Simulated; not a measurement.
Reactions of `BNC(C)F`.

Computed with an electronic-structure code on PBE0-D4/def2-TZVP structures; ΔE is electronic, products minus reactants. CBS: MP2 limit from def2 TZ/QZ plus the TZ coupled-cluster correction, frozen cores. This one scheme is used for every species, atoms too. Functionals use def2-TZVPP. Open shells (•) are unrestricted, without spin–orbit coupling. Spin–orbit coupling would lower the free atoms: a little for B, C, F. Bonds to Se are less sure, by a few kJ/mol each and by 10 to 20 or more in all where they break to atoms, as the def2 sets lack core-valence functions. Scalar relativity is left out up to krypton. One conformer a species, not always the lowest.

| reaction | PBE0-D4 (kJ/mol) | B2PLYP (kJ/mol) | ωB97X-V (kJ/mol) | CCSD(T)/CBS(def2) (kJ/mol) |
| --- | --- | --- | --- | --- |
| `BNC(C)F` + `Cl[SiH2][SeH]` → `B[Se][SiH2]Cl` + `CC(N)F` | 46 | 51 | 51 | 46 |
| `BNC(C)F` + `O[SiH2]F` → `BO[SiH2]F` + `CC(N)F` | 10 | 5 | 5 | 7 |
| `BNC(C)F` + `C[SiH2]O` → `BO[SiH2]C` + `CC(N)F` | 0 | -4 | -4 | -2 |
| `BNC(C)F` → B• + 2 C• + F• + 7 H• + N• | 4635 | 4580 | 4627 | 4601 |
| `BNC(C)F` + H₂O → `BNC(O)F` + CH₄ | 6 | 5 | 4 | 16 |
| `BNC(C)F` + `C#N` → `BC#N` + `CC(N)F` | 89 | 88 | 89 | 92 |
| `BNC(C)F` → `BNC` + `[CH]F` | 437 | 411 | 421 | 414 |
| `BNC(C)F` + H₂ → `BNCC` + H–F | -64 | -63 | -55 | -70 |
| `BNC(C)F` + H₂S → `BNC(F)S` + CH₄ | 28 | 31 | 31 | 32 |
| `BNC(C)F` + H₂O → `BNC(C)O` + H–F | 5 | 8 | 9 | 2 |

Largest T1 diagnostic: 0.018, for `[CH]F`.

Wall times of runs on species here (2 to 13 atoms): PBE0-D4/def2-TZVPP single point (21 runs), 0.05 to 3.8 s each; wB97X-V/def2-TZVPP single point (21 runs), 0.15 to 10 s each; PBE0-D4/def2-TZVP vibrational analysis (17 runs), 0.15 s to 2.9 min each; CCSD(T)/def2-TZVPP single point (21 runs), 0.1 s to 3.3 min each. They ran on 2 to 4 threads of various AMD EPYC and Arm Neoverse processors (where recorded). Some hosts were shared, so the times are rough. The program was a development build.
